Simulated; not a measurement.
A set of 12 reactions (atomization), with CCSD(T)/CBS values in kJ/mol:

```tsv
reaction	ΔE
`FC1([SiH3])O[SiH2]1` → C• + F• + 5 H• + O• + 2 Si•	3374.0
`[Cl][Zn]`• → Cl• + Zn (atom)	216.1
`C=CN([SiH3])C=O` → 3 C• + 7 H• + N• + O• + Si•	5138.2
`[BH2][SnH2][CH2]Cl` → B• + C• + Cl• + 6 H• + Sn•	2964.7
`C[BH][Ga]([NH2])[OH]` → B• + C• + Ga• + 7 H• + N• + O•	4195.6
`C[C@H](F)[Si@H](F)Cl` → 2 C• + Cl• + 2 F• + 5 H• + Si•	4197.9
`[SiH3]CBS` → B• + C• + 7 H• + S• + Si•	3739.9
`C[C](F)CF`• → 3 C• + 2 F• + 5 H•	3846.1
`[CH3][Ga]([F])[F]` → C• + 2 F• + Ga• + 3 H•	2534.4
`S[SiH]1[NH][GeH2]1` → Ge• + 5 H• + N• + S• + Si•	2674.5
`F[P+](F)(F)[Cu-][Cl]` → Cl• + Cu• + 3 F• + P•	2035.8
`C#[C][Sn]([F])([F])[F]` → 2 C• + 3 F• + H• + Sn•	2835.9
```

Calculated with an electronic-structure code (gas phase, PBE0-D4/def2-TZVP geometries, no zero-point term in ΔE). CBS: MP2 limit from def2 TZ/QZ plus the TZ coupled-cluster correction, frozen cores. This one scheme is used for every species, atoms too. DFT in def2-TZVPP. No spin–orbit coupling; open shells (•) take unrestricted orbitals. Spin–orbit coupling would lower the free atoms: a little for B, C, Cl, F, O, S, Si; clearly for Ga, Ge; strongly for Sn. def2 core potentials past Kr. Bonds to Cu, Ga, Ge, Sn, Zn are less sure, by a few kJ/mol each and by 10 to 20 or more in all where they break to atoms, as the def2 sets lack core-valence functions. Scalar relativity is left out up to krypton. Each species was taken in one conformer, which may not be the lowest. Close contacts that the SMILES don't draw, and that count in the energies: Cl···B 2.10 Å in `[BH2][SnH2][CH2]Cl`.

Task: Give the mean, mean absolute and largest difference (level minus CCSD(T)/CBS, kJ/mol) for: PBE-D4, r2SCAN-D4, PBE0-D4, ωB97X-V, ωB97M-V, PBE, MP2/def2-TZVPP, SCS-MP2/def2-TZVPP, CCSD/def2-TZVPP, CCSD(T)/def2-TZVPP, HF/def2-QZVPP, SCS-MP2/def2-QZVPP, HF/CBS(def2), CCSD/CBS(def2). (Estimate.)

Result: the program gave:
```json
{"level": "PBE-D4", "mean": "59.7", "mean absolute": "59.7", "largest": "152.3"}
{"level": "r2SCAN-D4", "mean": "11.3", "mean absolute": "17.3", "largest": "45.4"}
{"level": "PBE0-D4", "mean": "-9.9", "mean absolute": "26.5", "largest": "-56.8"}
{"level": "ωB97X-V", "mean": "10.1", "mean absolute": "16.1", "largest": "-27.9"}
{"level": "ωB97M-V", "mean": "2.6", "mean absolute": "14.5", "largest": "-39.7"}
{"level": "PBE", "mean": "40.7", "mean absolute": "41.2", "largest": "127.2"}
{"level": "MP2/def2-TZVPP", "mean": "-21.2", "mean absolute": "38.8", "largest": "-73.0"}
{"level": "SCS-MP2/def2-TZVPP", "mean": "-50.1", "mean absolute": "50.1", "largest": "-76.0"}
{"level": "CCSD/def2-TZVPP", "mean": "-144.5", "mean absolute": "144.5", "largest": "-231.6"}
{"level": "CCSD(T)/def2-TZVPP", "mean": "-90.3", "mean absolute": "90.3", "largest": "-140.2"}
{"level": "HF/def2-QZVPP", "mean": "-890.6", "mean absolute": "890.6", "largest": "-1474.9"}
{"level": "SCS-MP2/def2-QZVPP", "mean": "10.0", "mean absolute": "15.5", "largest": "31.9"}
{"level": "HF/CBS(def2)", "mean": "-889.5", "mean absolute": "889.5", "largest": "-1473.6"}
{"level": "CCSD/CBS(def2)", "mean": "-54.2", "mean absolute": "54.2", "largest": "-91.4"}
```

The largest T1 diagnostic in the set is 0.022, for Cu• (customary mark 0.045).

CCSD(T)/CBS is a level of theory with its own doubt, and the functionals carry their triple-zeta basis error, so these figures describe this set and don't rank the functionals.

Wall-clock times of runs on species here (2 to 13 atoms): PBE-D4/def2-TZVPP single point (12 runs), 1.4 to 4.9 s each on 2 to 4 threads; r2SCAN-D4/def2-TZVPP single point (12 runs), 2.1 to 8 s each on 2 to 4 threads; B97M-V/def2-TZVPP single point (9 runs), 5.5 to 15 s each on 2 to 4 threads; wB97M-V/def2-TZVPP single point (12 runs), 5 to 19 s each on 2 to 4 threads; PBE0-D4/def2-TZVP relaxation (12 runs), 13 to 99 s each on 2 to 4 threads, plus one NVIDIA H100 GPU for one of the runs; CCSD(T)/def2-TZVPP single point (10 runs), 3.1 s to 9.5 min each on 2 to 4 threads, plus one NVIDIA H100 GPU for one of the runs. They ran on various AMD EPYC, Arm Neoverse and Intel Xeon processors (where recorded). Some hosts and some GPUs were shared, and the program was a development build.
